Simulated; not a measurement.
## Abstraction of Br: C2H5BrSi + AlHBr → C2H5Si + AlHBr2

Species: C2H5BrSi `C=C[SiH2]Br`, singlet; AlHBr `[AlH][Br]`, doublet; C2H5Si `C=C[SiH2]`, doublet; AlHBr2 `[Br][AlH][Br]`, singlet. A radical takes Br: the energy is the difference in strength between the Si–Br bond broken and the Al–Br bond made.

Shapes, held fixed at every level: PBE0-D4/def2-TZVP. Flexible molecules stand in one conformer, not always the lowest. Programs: an electronic-structure code. The zero-point and thermal change to 298 K, harmonic and unscaled (PBE0-D4/def2-TZVP), is -1.9 kJ/mol.

| level | kind | ΔH(298 K) (kJ/mol) | core time (sum over the molecules) |
| --- | --- | --- | --- |
| HF/def2-TZVPP | Hartree–Fock | -41.7 | – |
| SPW92/def2-TZVPP | LDA | -31.5 | 13 s |
| BHLYP-D4/def2-TZVPP | global hybrid | -36.3 | 37 s |
| PBE0-D4/def2-TZVPP | global hybrid | -34.1 | 35 s |
| r2SCAN0-D4/def2-TZVPP | global hybrid | -40.3 | 65 s |
| wB97X-V/def2-TZVPP | range-separated hybrid | -34.3 | 97 s |
| B2PLYP/def2-TZVPP | double hybrid | -35.8 | 59 s |

B2PLYP/def2-TZVPP gives ΔH(298 K) = -35.8 kJ/mol; the levels span -41.7 to -31.5. The median of the levels is -35.8. No measured value is set beside it here. Spin contamination: C2H5Si (⟨S²⟩ up to 0.90). Open shells run unrestricted. Relativity is left out for Br. Outer-core shells of Br are correlated, in sets that cover them unevenly. Core time is wall time times threads, on shared x86 and Arm servers, and rough.

Cost: 32 timed runs behind this (inputs of 3 to 9 atoms) needed 0.75 s to 2 min of wall time each (median 4.5 s), on 2 to 4 threads of Intel Xeon at 2.6 GHz (where recorded). For example: PBE0-D4/def2-TZVPP single point (4 runs), 2 to 4.8 s each; PBE0-D4/def2-TZVP vibrational analysis (4 runs), 25 s to 1.7 min each. The times give a sense of scale, and aren't a controlled comparison. Some hosts were shared with other jobs. The program was a development build.
